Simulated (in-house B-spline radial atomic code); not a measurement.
Inner levels of neptunium as electrons are removed. A shift is the extra binding of the orbital against the neutral atom ([Rn] 5f4 6d1 7s2). The density at the nucleus is averaged over the nuclear charge. Computed with an all-electron radial atomic-structure program (B-spline basis): Dirac-Hartree-Fock, average of the configuration, finite nuclei.

| ion | configuration | shift of 3s1/2 (eV) | shift of 4s1/2 (eV) | shift of 3d5/2 (eV) | radius of 3s1/2 (bohr) | radius of 4s1/2 (bohr) | radius of 3d5/2 (bohr) | Σ<r²> (bohr²) |
| --- | --- | --- | --- | --- | --- | --- | --- | --- |
| Np43+ | [Kr] 4d10 4f4 | 1793.35 | 1634.32 | 1792.95 | 0.14398 | 0.30114 | 0.1374 | 2.9268 |
| Np44+ | [Kr] 4d10 4f3 | 1882.16 | 1708.31 | 1881.37 | 0.14392 | 0.3 | 0.13727 | 2.7946 |
| Np45+ | [Kr] 4d10 4f2 | ? | ? | ? | ? | ? | ? | ? |
| Np46+ | [Kr] 4d10 4f1 | ? | ? | ? | ? | ? | ? | ? |
| Np47+ | [Kr] 4d10 | 2156.53 | 1935.13 | 2154.58 | 0.1437 | 0.29656 | 0.13687 | 2.423 |
| Np48+ | [Kr] 4d9 | 2246 | 2007.63 | 2244.32 | 0.1436 | 0.29556 | 0.13688 | 2.2911 |
| Np49+ | [Kr] 4d8 | 2336.37 | 2080.7 | 2334.99 | 0.1435 | 0.29455 | 0.13672 | 2.1619 |
| Np50+ | [Kr] 4d7 | 2427.62 | 2154.32 | 2426.56 | 0.14339 | 0.29355 | 0.13655 | 2.0355 |
| Np51+ | [Kr] 4d6 | 2519.75 | 2228.51 | 2519.04 | 0.14328 | 0.29256 | 0.13638 | 1.9117 |
| Np52+ | [Kr] 4d5 | 2612.76 | 2303.25 | 2612.41 | 0.14316 | 0.29156 | 0.13621 | 1.7906 |
| Np53+ | [Kr] 4d4 | 2706.64 | 2378.55 | 2706.69 | 0.14305 | 0.29057 | 0.13604 | 1.6719 |
| Np54+ | [Kr] 4d3 | ? | ? | ? | ? | ? | ? | ? |
| Np55+ | [Kr] 4d2 | 2897.03 | 2530.82 | 2897.95 | 0.14281 | 0.28859 | 0.13568 | 1.4418 |
| Np56+ | [Kr] 4d1 | 2993.54 | 2607.79 | 2994.92 | 0.14269 | 0.28761 | 0.13549 | 1.3303 |
| Np57+ | [Ar] 3d10 4s2 4p6 | 3090.91 | 2685.31 | 3092.79 | 0.14256 | 0.28663 | 0.1353 | 1.221 |

Q: Fill in the row of Np45+.

A: shift of 3s1/2 (eV): 1972.3; shift of 4s1/2 (eV): 1783.12; shift of 3d5/2 (eV): 1971.12; radius of 3s1/2 (bohr): 0.14385; radius of 4s1/2 (bohr): 0.29886; radius of 3d5/2 (bohr): 0.13714; Σ<r²> (bohr²): 2.6667.

Q: Fill in the row of Np46+.

A: shift of 3s1/2 (eV): 2063.76; shift of 4s1/2 (eV): 1858.72; shift of 3d5/2 (eV): 2062.19; radius of 3s1/2 (bohr): 0.14378; radius of 4s1/2 (bohr): 0.29771; radius of 3d5/2 (bohr): 0.13701; Σ<r²> (bohr²): 2.5429.

Q: Fill in the row of Np54+.

A: shift of 3s1/2 (eV): 2801.4; shift of 4s1/2 (eV): 2454.41; shift of 3d5/2 (eV): 2801.87; radius of 3s1/2 (bohr): 0.14293; radius of 4s1/2 (bohr): 0.28958; radius of 3d5/2 (bohr): 0.13586; Σ<r²> (bohr²): 1.5556.

Time and hardware: 16 timed runs behind this took 0.41 to 2.2 s of wall time each (median 0.7 s), on one thread (processor not recorded).
